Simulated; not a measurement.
Reactions of CH8BNSi, SMILES `CBN[SiH3]`.

Calculated with an electronic-structure code (gas phase, PBE0-D4/def2-TZVP geometries, no zero-point term in ΔE). CCSD(T)/CBS adds triple-zeta CCSD(T) − MP2 to the extrapolated MP2 energy (def2 sets, frozen cores). This one scheme is used for every species. Double bonds are as drawn, so ΔE can hold a change between cis and trans. Functionals use def2-TZVPP. def2 core potentials past Kr. For Cd, Ga, Ge, In, Se outer-core shells are correlated without core-valence functions, which leaves a few kJ/mol of doubt a bond. Scalar relativity is left out up to krypton. One conformer a species, not always the lowest. Close contacts that the SMILES don't draw, and that count in the energies: Se···Al 2.75 Å in `[AlH2][BH]C[SeH]`.

```tsv
reaction	CCSD(T)/CBS(def2) (kcal/mol)
`CBN[SiH3]` + `O[Si](O)(F)Cl` → `O[Si](F)(Cl)O[SiH3]` + `CBN`	?
`CBN[SiH3]` + `C/C=C(\O)Cl` → `O/C(Cl)=C/[SiH3]` + `CBNC`	?
`CBN[SiH3]` + `[CH3][In]([NH2])[OH]` → `OBN[SiH3]` + `[CH3][In]([CH3])[NH2]`	-15.7
`CBN[SiH3]` + `[OH][GeH2][SiH](O)Cl` → `CB[SiH](O)Cl` + `[OH][GeH2][NH][SiH3]`	32.3
`CBN[SiH3]` + `[AlH2][BH]C[SeH]` → `[SiH3]NB[SeH]` + `CC[BH][AlH2]`	?
`CBN[SiH3]` + `[F][GaH][SeH]` → `[CH3][Ga]([F])[SeH]` + `BN[SiH3]`	-0.7
`CBN[SiH3]` + `[CH3][Cd][OH]` → `BN[SiH3]` + `C[CH2][Cd][OH]`	14.7
`CBN[SiH3]` + `[SiH3][NH][GeH3]` → `[SiH3][N]([SiH3])[GeH3]` + `CBN`	-5.5
`CBN[SiH3]` + `NC[SiH](N)N` → `CB[SiH](N)N` + `NCN[SiH3]`	50.7
`CBN[SiH3]` + `B[SiH2]C` → `BBC` + `C[SiH2]N[SiH3]`	14.2
```

Q: Fill in the missing values. (Best estimate.)

A: Computed: `CBN[SiH3]` + `O[Si](O)(F)Cl` → `O[Si](F)(Cl)O[SiH3]` + `CBN`: -15.7 kcal/mol; `CBN[SiH3]` + `C/C=C(\O)Cl` → `O/C(Cl)=C/[SiH3]` + `CBNC`: +16.5 kcal/mol; `CBN[SiH3]` + `[AlH2][BH]C[SeH]` → `[SiH3]NB[SeH]` + `CC[BH][AlH2]`: -8.8 kcal/mol.

Largest T1 diagnostic: 0.015, for `[CH3][In]([NH2])[OH]`.

Wall-clock times of runs on species here (5 to 14 atoms): PBE0-D4/def2-TZVPP single point (29 runs), 1 to 5.5 s each on 2 to 4 threads, plus one NVIDIA H100 GPU for one of the runs; PBE0-D4/def2-TZVP vibrational analysis (20 runs), 28 s to 9.6 min each on 2 to 4 threads, plus one NVIDIA H100 GPU for one of the runs. They ran on various AMD EPYC, Arm Neoverse and Intel Xeon processors (where recorded). Some hosts and some GPUs were shared with other jobs. The program was a development build.
